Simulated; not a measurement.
C2H7ClSi2 can be A, `Cl[SiH2][SiH]1CC1`, or B, `C[Si@H]1[SiH2][C@H]1Cl`.

Calculated with an electronic-structure code (gas phase, PBE0-D4/def2-TZVP geometries, no zero-point term in ΔE). CBS: MP2 limit from def2 TZ/QZ plus the TZ coupled-cluster correction, frozen cores. DFT in def2-TZVPP. B3LYP here is the variant with VWN-RPA as its local correlation; programs differ in this. Each species was taken in one conformer, which may not be the lowest. Close contacts that the SMILES don't draw, and that count in the energies: H···Si 1.62 Å in `C[Si@H]1[SiH2][C@H]1Cl`.

Task: Which isomer does CCSD(T)/CBS put lower? Give the gap. (Best estimate.)

Result: Computed: A, by 36.7 kcal/mol.

Task: Give E(B) − E(A) in kcal/mol with MP2/def2-TZVPP, B3LYP-D4, CCSD(T)/def2-TZVPP, HF/def2-TZVPP, B3LYP, PBE0-D4, CCSD/def2-TZVPP. (Estimate.)

Result: The calculation gave: MP2/def2-TZVPP 38.5, B3LYP-D4 35.6, CCSD(T)/def2-TZVPP 36.6, HF/def2-TZVPP 43.1, B3LYP 37.1, PBE0-D4 36.4, CCSD/def2-TZVPP 37.5. None reverses the order clearly.

Largest T1 diagnostic: 0.014.

In def2-TZVPP, CCSD(T) changes the Hartree–Fock value by −6.6 kcal/mol (the triples alone add −0.9 kcal/mol) and MP2 changes it by −4.6 kcal/mol. The D4 term adds −1.5 kcal/mol with B3LYP and −0.7 kcal/mol with PBE0; it sums over pairs of atoms, weighted by their polarisabilities, and B3LYP, whose exchange is more repulsive, gets the larger term.

Wall-clock times of runs on species here (12 atoms): PBE0-D4/def2-TZVPP single point (2 runs), 2.2 to 4.9 s each; B3LYP-D4/def2-TZVPP single point (2 runs), 3.6 to 8 s each; PBE0-D4/def2-TZVP relaxation (2 runs), 19 to 56 s each; CCSD(T)/def2-TZVPP single point (2 runs), 53 s to 4.4 min each. They ran on 4 threads of Arm Neoverse V1 or Intel Xeon 6975P-C. The hosts were shared with other jobs. The program was a development build.
